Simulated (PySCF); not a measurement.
Species: `[Br][Cu]<-[n]1ccccc1` (Cu(py)Br). The columns A, B, C and D hold Mulliken, IAO, Hirshfeld and ESP-fitted charges (e) of one PBE0/pcSseg-1 (pcSseg-2 on Cu) density (PySCF), in a shuffled order. Coordinates in Å (PBE0-D3(BJ)/def2-SVP); the density's dipole moment is (0.73, -0.74, 10.43) D.

```csv
atom,x,y,z,A,B,C,D
Cu1,-0.191,0.190,-2.782,+0.529,+0.388,+0.182,+0.069
N2,-0.057,0.057,-0.876,-0.297,-0.741,-0.097,+0.203
C3,0.771,-0.833,-0.308,-0.002,+0.282,+0.038,-0.179
C4,0.895,-0.961,1.069,-0.162,-0.195,-0.035,-0.095
C5,0.133,-0.137,1.893,-0.103,+0.002,-0.011,-0.106
C6,-0.726,0.787,1.303,-0.162,-0.195,-0.035,-0.086
C7,-0.792,0.852,-0.083,-0.002,+0.282,+0.038,-0.192
H8,1.351,-1.462,-0.988,+0.174,+0.136,+0.069,+0.185
H9,1.583,-1.701,1.484,+0.172,+0.126,+0.069,+0.154
H10,0.208,-0.213,2.980,+0.170,+0.124,+0.070,+0.154
H11,-1.344,1.455,1.905,+0.173,+0.126,+0.069,+0.151
H12,-1.453,1.562,-0.585,+0.174,+0.136,+0.069,+0.189
Br13,-0.348,0.351,-4.989,-0.665,-0.471,-0.427,-0.447
```

Task: Which column most likely holds the ESP-fitted charges?

Result: D. Σ q r misses the density's dipole by 0.12 D (D), 0.84 D (A), 1.14 D (B), 1.20 D (C). Charges fitted to the outside potential are the only set here that is tied to the molecule's multipoles.

Task: And the Hirshfeld charges?

Result: C. The mean sizes are 0.093 e (C), 0.170 e (D), 0.214 e (A), 0.246 e (B), and Hirshfeld charges are commonly the smallest of these schemes.

As computed, A = IAO, B = Mulliken, C = Hirshfeld, D = ESP-fitted. Hydrogens on carbon: IAO +0.17 to +0.17, Mulliken +0.12 to +0.14, Hirshfeld +0.07 to +0.07, ESP-fitted +0.15 to +0.19 e.

The Hirshfeld scheme weights the molecular density at each point by an atom's share of the summed free-atom densities. The IAO scheme projects the occupied orbitals on a minimal set of polarised atomic orbitals and counts the electrons in each atom's part of it.

Isolated species at its PBE0-D3(BJ)/def2-SVP geometry, gas phase. The calculation is non-relativistic, for bromine too.

Time and hardware: the PBE0/pcSseg-1 Cu:pcSseg-2 NMR shielding run behind this (13 atoms in its input) took 3.2 min (wall time) on one thread of Intel Xeon at 2.5 GHz, with a peak memory of 1.4 GiB. The host was shared with other jobs, which can slow a run.
